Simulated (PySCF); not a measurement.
A side-by-side comparison of computed properties.

First species: C4H7NOSi.
Atom-mapped SMILES: `[N:1]#[C:2][C@@H:3]1[O:4][CH2:5][CH2:6][SiH2:7]1` (hydrogens: H8 on C3; H9, H10 on C5; H11, H12 on C6; H13, H14 on Si7)

Cartesian coordinates in Å at the GFN2-xTB level; atoms count from 1:
```xyz
14
C4H7NOSi angstrom
N     -2.674   -0.830    1.353
C     -1.946   -0.763    0.472
C     -0.991   -0.619   -0.594
O      0.179   -1.403   -0.381
C      1.028   -0.784    0.557
C      1.302    0.673    0.148
Si    -0.330    1.207   -0.677
H     -1.441   -0.975   -1.524
H      1.936   -1.389    0.578
H      0.564   -0.808    1.554
H      2.129    0.708   -0.561
H      1.588    1.265    1.014
H     -0.184    1.605   -2.075
H     -1.159    2.112    0.114
```

Second species: C₅H₅ClO.
SMILES: `C=C1C=C(Cl)OC1`

Levels: CAM-B3LYP/def2-SVPD for HOMO energy, LUMO energy, HOMO–LUMO gap and static isotropic polarisability; TDDFT CAM-B3LYP/def2-SVPD for lowest singlet excitation; TDA CAM-B3LYP/def2-SVPD for lowest triplet excitation (Tamm–Dancoff). Geometries: GFN2-xTB. Each species is one conformer at its optimised geometry, gas phase, non-relativistic unless stated. Electronic properties by PySCF.

Values for the first species:

* HOMO energy: -9.51 eV
* LUMO energy: 0.72 eV
* HOMO–LUMO gap: 10.23 eV
* Lowest singlet excitation: 6.63 eV
* Lowest triplet excitation (Tamm–Dancoff): 6.20 eV
* Static isotropic polarisability: 76.7 au

Estimate the same properties for the second species, and the change in each.

```tsv
property	first	second	second less first
HOMO energy	-9.51 eV	-7.36 eV	+2.15 eV
LUMO energy	0.72 eV	0.26 eV	-0.46 eV
HOMO–LUMO gap	10.23 eV	7.62 eV	-2.61 eV
lowest singlet excitation	6.63 eV	5.04 eV	-1.59 eV
lowest triplet excitation (Tamm–Dancoff)	6.20 eV	2.95 eV	-3.25 eV
static isotropic polarisability	76.7 au	80.0 au	+3.3 au
```

On the first: The vertical singlet–triplet gap S1 − T1 is 0.43 eV (TDDFT singlet less Tamm–Dancoff triplet). No computed singlet falls in the visible range (750 to 380 nm, 1.65 to 3.26 eV); S1 lies 3.37 eV above its blue end.

On the second: In wavenumbers S1 is 40600 cm⁻¹ (1 eV = 8065.54 cm⁻¹). No computed singlet falls in the visible range (750 to 380 nm, 1.65 to 3.26 eV); S1 lies 1.78 eV above its blue end.

Timing: of two timed runs behind this (TDDFT CAM-B3LYP/def2-SVPD; inputs of 12 to 14 atoms), the shorter needed 70 s of wall time and the longer 73 s, on one thread of Arm Neoverse N1 or Intel Xeon at 2.5 GHz. The hosts were shared with other jobs, which can slow a run.
